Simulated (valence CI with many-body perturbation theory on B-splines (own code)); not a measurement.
**Level structure of Ac LXVII**

Level of theory: relativistic CI+MBPT: five valence electrons over a frozen Dirac-Fock core [Ar], radial functions for each j: 7 s, 7 p, 8 d, 6 f, 4 g, 1 h, with the one-electron correlation potential Σ1, the two-electron term Σ2, the three-electron term Σ3, Breit, model QED; selected CI, second order for the rest, scaled by the run's own slope (own B-spline code, finite nucleus).

The last digits are not significant, and no measured levels were compared; by estimate large intervals hold to a few tenths of a per cent, small ones and those within an open d or f shell to about a per cent. Excitations out of the core, of the other parity, are not computed and may begin above about 321 eV (a cautious bound); beyond it only levels of the ground parity were kept, without lifetimes. Only levels of the ground parity were solved; by the run's estimate the other parity begins above the list, which can be wrong where configurations are misplaced.

Levels 1 to 36 of 36, with energies above the lowest level, (3d3/2^4 3d5/2) J=5/2. "Leading %" is the weight of the configuration and term that name the level; weights of strongly mixed levels are sums over their largest components and can fall short. In the jj column 3d3/2^4 stands for four electrons in 3d with j = 3/2. Lifetimes count E1, E2, E3, M1 and M2 decay at the calculated energies, and are blank where another channel may lead or the interval is too uncertain; long ones can be off by a factor of two.

| No. | Configuration | Term | J | E (× 10³ cm⁻¹) | Leading % | g | Lifetime | Leading jj |
| --- | --- | --- | --- | --- | --- | --- | --- | --- |
| 1 | 3d⁵ | ²D | 5/2 | 0.00 | 28 | 1.223 |  | 3d3/2^4 3d5/2 (99 %) |
| 2 | 3d⁵ | ⁶S | 5/2 | 1247.4 | 30 | 1.309 | 17.6 ns | 3d3/2^3 3d5/2^2 (99 %) |
| 3 | 3d⁵ | ⁴G | 7/2 | 1356.5 | 30 | 1.156 | 41.5 ns | 3d3/2^3 3d5/2^2 (100 %) |
| 4 | 3d⁵ | ²H | 11/2 | 1360.8 | 47 | 1.082 |  | 3d3/2^3 3d5/2^2 (100 %) |
| 5 | 3d⁵ | ⁴D | 3/2 | 1383.1 | 37 | 1.106 | 19.3 ns | 3d3/2^3 3d5/2^2 (100 %) |
| 6 | 3d⁵ | ²G | 9/2 | 1427.7 | 37 | 1.119 | 81.5 μs | 3d3/2^3 3d5/2^2 (99 %) |
| 7 | 3d⁵ | ²D | 5/2 | 1473.9 | 41 | 1.115 | 2.06 μs | 3d3/2^3 3d5/2^2 (99 %) |
| 8 | 3d⁵ | ²F | 7/2 | 1514.8 | 39 | 1.054 | 636 ns | 3d3/2^3 3d5/2^2 (100 %) |
| 9 | 3d⁵ | ²S | 1/2 | 1530.6 | 36 | 1.709 | 12.8 μs | 3d3/2^3 3d5/2^2 (98 %) |
| 10 | 3d⁵ | ²D | 3/2 | 1717.7 | 67 | 0.803 | 364 ns | 3d3/2^3 3d5/2^2 (98 %) |
| 11 | 3d⁵ | ⁶S | 5/2 | 2592.3 | 39 | 1.328 |  | 3d3/2^2 3d5/2^3 (98 %) |
| 12 | 3d⁵ | ⁴G | 11/2 | 2677.2 | 51 | 1.085 |  | 3d3/2^2 3d5/2^3 (100 %) |
| 13 | 3d⁵ | ⁴D | 7/2 | 2682.7 | 52 | 1.202 |  | 3d3/2^2 3d5/2^3 (100 %) |
| 14 | 3d⁵ | ⁴G | 9/2 | 2700.9 | 66 | 1.134 |  | 3d3/2^2 3d5/2^3 (99 %) |
| 15 | 3d⁵ | ²I | 13/2 | 2721.4 | 100 | 1.059 |  | 3d3/2^2 3d5/2^3 (100 %) |
| 16 | 3d⁵ | ⁴D | 1/2 | 2766.8 | 80 | 0.399 |  | 3d3/2^2 3d5/2^3 (100 %) |
| 17 | 3d⁵ | ⁴P | 3/2 | 2776.7 | 54 | 1.148 |  | 3d3/2^2 3d5/2^3 (99 %) |
| 18 | 3d⁵ | ²F | 5/2 | 2781.7 | 42 | 1.016 |  | 3d3/2^2 3d5/2^3 (99 %) |
| 19 | 3d⁵ | ²H | 9/2 | 2831.9 | 54 | 1.088 |  | 3d3/2^2 3d5/2^3 (100 %) |
| 20 | 3d⁵ | ²G | 7/2 | 2855.7 | 61 | 0.973 |  | 3d3/2^2 3d5/2^3 (100 %) |
| 21 | 3d⁵ | ²D | 3/2 | 2880.7 | 82 | 0.856 |  | 3d3/2^2 3d5/2^3 (98 %) |
| 22 | 3d⁵ | ⁴F | 5/2 | 2887.3 | 66 | 1.043 |  | 3d3/2^2 3d5/2^3 (100 %) |
| 23 | 3d⁵ | ²G | 7/2 | 2949.4 | 49 | 1.018 |  | 3d3/2^2 3d5/2^3 (99 %) |
| 24 | 3d⁵ | ⁴P | 1/2 | 2954.5 | 50 | 1.728 |  | 3d3/2^2 3d5/2^3 (96 %) |
| 25 | 3d⁵ | ²G | 9/2 | 3040.8 | 82 | 1.098 |  | 3d3/2^2 3d5/2^3 (100 %) |
| 26 | 3d⁵ | ²P | 3/2 | 3203.1 | 74 | 1.169 |  | 3d3/2^2 3d5/2^3 (99 %) |
| 27 | 3d⁵ | ²D | 5/2 | 3251.6 | 83 | 1.166 |  | 3d3/2^2 3d5/2^3 (99 %) |
| 28 | 3d⁵ | ⁴P | 5/2 | 4048.9 | 32 | 1.253 |  | 3d3/2 3d5/2^4 (99 %) |
| 29 | 3d⁵ | ²F | 7/2 | 4143.2 | 28 | 1.167 |  | 3d3/2 3d5/2^4 (100 %) |
| 30 | 3d⁵ | ²H | 11/2 | 4148.9 | 53 | 1.066 |  | 3d3/2 3d5/2^4 (100 %) |
| 31 | 3d⁵ | ⁴D | 3/2 | 4177.3 | 33 | 1.016 |  | 3d3/2 3d5/2^4 (100 %) |
| 32 | 3d⁵ | ²G | 9/2 | 4225.0 | 48 | 1.109 |  | 3d3/2 3d5/2^4 (99 %) |
| 33 | 3d⁵ | ²D | 5/2 | 4275.8 | 55 | 1.102 |  | 3d3/2 3d5/2^4 (99 %) |
| 34 | 3d⁵ | ²G | 7/2 | 4312.0 | 46 | 1.021 |  | 3d3/2 3d5/2^4 (99 %) |
| 35 | 3d⁵ | ²S | 1/2 | 4375.8 | 40 | 1.431 |  | 3d3/2 3d5/2^4 (98 %) |
| 36 | 3d⁵ | ²D | 3/2 | 4551.0 | 73 | 0.840 |  | 3d3/2 3d5/2^4 (99 %) |

The ionisation energy to 3d⁴ ³P0 of the next ion comes out as 7597.6 eV (NIST: 7600 ± 40 eV (theoretical)). All 36 levels together are meant to be complete up to 2589.8 × 10³ cm⁻¹.

Time and hardware: the run behind this took 43 s (wall time) on one thread of Intel Xeon at 2.3 GHz. The host was shared with other jobs.
